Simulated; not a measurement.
The input (input.yaml):

```yaml
crystal:
  periodic: [false, false, false]
  atoms:
    - { symbol: Ti, position_ang: [0.0, 0.0, 0.0] }
    - { symbol: "N", position_ang: [0.0, 0.0, 2.41] }
    - { symbol: H, position_ang: [-0.877, -0.2713, 2.94] }
    - { symbol: H, position_ang: [0.877, 0.2713, 2.94] }
    - { symbol: F, position_ang: [1.7257, 0.0, -0.6094] }
    - { symbol: F, position_ang: [-0.8619, 1.4933, -0.6094] }
    - { symbol: F, position_ang: [-0.8619, -1.4933, -0.6094] }
    - { symbol: F, position_ang: [-2.0213, 0.0064, 0.6716] }
    - { symbol: H, position_ang: [-1.3478, 0.0043, 1.8426] }
basis:
  gaussian: { orbitals: def2-SVP }
hamiltonian:
  xc: { name: BHLYP }
relax:
  f_tol: 0.15
  max_steps: 25
  restrain:
    - { distance: [0, 7], at: 3.03, k: 30.0 }
    - { distance: [8, 1], at: 2.26, k: 30.0 }
    - { distance: [0, 1], at: 2.06, k: 30.0 }
    - { distance: [8, 7], at: 0.92, k: 30.0 }
```

Command:

```bash
$ dft run input.yaml --threads 4 --pin off --max-ram 5120MiB --backend cpu --events-out ev --progress --plain --runs-dir out
```

Hardware: 4 threads of Intel(R) Xeon(R) Platinum 8559C (Emerald Rapids) (shared host).

Task: Roughly how long does this run take, and how much memory?

Result: 22 s, with a peak of 0.33 GiB, for 16 ionic steps.
